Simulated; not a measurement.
Start from `C=COC(C)C` and change one atom or group to get `CC(C)[O][InH2]`.

PBE0-D4/def2-TZVP geometries, multiplicity 1. Each molecule was computed in one conformer, which needn't be the lowest.

Elements past krypton have def2 core potentials.

```json
{"property": "HOMO energy (PBE/def2-TZVPP) / eV", "`C=COC(C)C`": "-5.38"}
{"property": "ideal-gas entropy at 298 K and 1 bar (rigid rotor, harmonic PBE0-D4/def2-TZVP) / J/(mol·K)", "`C=COC(C)C`": "342"}
{"property": "HOMO energy (B3LYP/def2-TZVPP) / eV", "`C=COC(C)C`": "-6.36"}
{"property": "zero-point energy (PBE0-D4/def2-TZVP) / kJ/mol", "`C=COC(C)C`": "372.0"}
{"property": "HOMO–LUMO gap (ωB97M-V/def2-TZVPP) / eV", "`C=COC(C)C`": "11.52"}
{"property": "HOMO–LUMO gap (PBE0/def2-TZVPP) / eV", "`C=COC(C)C`": "7.46"}
```

(1) Give the same properties after the change, and the shifts. (Best estimate.)

Answers

(1) The calculation gave: 
| property | `CC(C)[O][InH2]` | shift |
| --- | --- | --- |
| HOMO energy (PBE/def2-TZVPP) / eV | -5.94 | -0.56 |
| ideal-gas entropy at 298 K and 1 bar (rigid rotor, harmonic PBE0-D4/def2-TZVP) / J/(mol·K) | 383 | 41 |
| HOMO energy (B3LYP/def2-TZVPP) / eV | -7.10 | -0.74 |
| zero-point energy (PBE0-D4/def2-TZVP) / kJ/mol | 287.0 | -85.0 |
| HOMO–LUMO gap (ωB97M-V/def2-TZVPP) / eV | 9.58 | -1.94 |
| HOMO–LUMO gap (PBE0/def2-TZVPP) / eV | 5.79 | -1.67 |

With PBE0 the HOMO falls by 0.73 eV and the LUMO falls by 2.40 eV, so the gap narrows by about 1.67 eV. PBE moves the HOMO by -0.56 eV and ωB97M-V by -0.85 eV. The zero-point energy changes by -85.0 kJ/mol with -6 modes. Modes under 60 cm⁻¹, often nearly free rotors, make the harmonic entropy too high.

B3LYP here is the variant with VWN-RPA as its local correlation; programs differ in this.

Positive LUMOs are unbound, so they and the gaps depend on the basis.

Wall-clock times of runs on species here (14 to 16 atoms): PBE0-D4/def2-TZVPP single point (2 runs), 2.1 s each; B97M-V/def2-TZVPP single point (2 runs), 2.9 to 4.5 s each; wB97M-V/def2-TZVPP single point (2 runs), 4.1 to 6 s each; PBE0-D4/def2-TZVP relaxation (2 runs), 9 to 22 s each; PBE0-D4/def2-TZVP vibrational analysis (2 runs), 1.9 to 2.5 min each. They ran on one NVIDIA H100 GPU, with 2 threads of AMD EPYC 7R13. The hosts and some GPUs were shared, so the times are rough. The program was a development build.
